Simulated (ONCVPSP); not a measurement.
**What one change does to a pseudopotential (uranium (U), ONCV)**

U (Z = 92), optimised norm-conserving Vanderbilt (ONCV), made with ONCVPSP 4.0.1 (PBE, scalar-relativistic). Core [Xe] 4f14 5d10, reference 5f3 6s2 6p6 6d1 7s2. Waves: 6s+7s: rc 2.50 bohr, ncon 4, nbas 8, qcut 3.6 1/bohr, 2 projectors; 6p: rc 2.85 bohr, ncon 4, nbas 8, qcut 5.1 1/bohr, 2 projectors, debl 3.2 Ha; 6d: rc 3.45 bohr, ncon 4, nbas 8, qcut 5.5 1/bohr, 2 projectors, debl 1.5 Ha; 5f: rc 1.75 bohr, ncon 3, nbas 8, qcut 11.6 1/bohr, 2 projectors, debl 0.9 Ha. Local part: polynomial inside 1.30 bohr (lpopt 1, dvloc0 0 Ha). Core correction: Teter function, fcfact 6, rcfact 1.6.

Change: core correction Teter function, fcfact 6, rcfact 1.82.

Cutoffs: the cutoffs (Ha) at which the residual kinetic energy of the hardest occupied pseudo-wave falls to 1 and 0.1 mHa per electron; they do not see the model core or the augmentation charge, which bear on the density cutoff. Errors are all-electron minus pseudo energies relative to the spin-unpolarised reference configuration.

Q: How do hardness, ghosts and transferability respond?

A: The potential gets neither clearly harder nor softer (42 Ha and 49 Ha → 42 Ha and 49 Ha); both files keep a bound ghost (s); of the 3 tests that both files solve, the error grows in 3 and shrinks in 0 by more than 15 % and 0.3 meV (median size 7.2 → 16.5 meV). A model core, the more so a compact one, raises the density cutoff, which this test does not measure.

```csv
quantity,base,changed
"cutoff, loose",42 Ha,42 Ha
"cutoff, tight",49 Ha,49 Ha
bound ghosts,s,s
GHOST(+) flags under 300 eV,"p at 84.5 eV, d at 103.2 eV","p at 84.5 eV, d at 103.2 eV"
tests with a reliable result,3 of 4,3 of 4
"error for 5f3 6s2 6p6 6d1 7s1, meV [ΔE 6.71 eV]",-7.2,-17
"error for 5f3 6s2 6p6 6d1 7s0, meV [ΔE 18.75 eV]",-34,-108
"error for 5f3 6s2 6p6 6d1.5 7s1.5, meV [ΔE 0.97 eV]",-4.8,-6.3
s: phases at 2.53 bohr within 0.05 rad from the reference energy up to (Ha; the scan ends near 5),4.0,4.0
p: phases at 2.89 bohr within 0.05 rad from the reference energy up to (Ha; the scan ends near 5),3.0,3.0
d: phases at 3.50 bohr within 0.05 rad from the reference energy up to (Ha; the scan ends near 5),3.0,3.0
f: phases at 1.78 bohr within 0.05 rad from the reference energy up to (Ha; the scan ends near 5),to the end of the scan,to the end of the scan
"rms error of d²Exc/dni dnj with the model core, mHa",2.78,4.06
```

 A true bound ghost makes a file unfit for plane-wave use even where its test errors are small: the radial tests pick states by their node count and pass the ghost by.

The phases are scanned on a grid, which can step over a narrow ghost, so a range of agreement may be shorter than given.

Of two timed runs behind this, the shorter took 6.6 s of wall time and the longer 6.9 s, on one thread (processor not recorded).
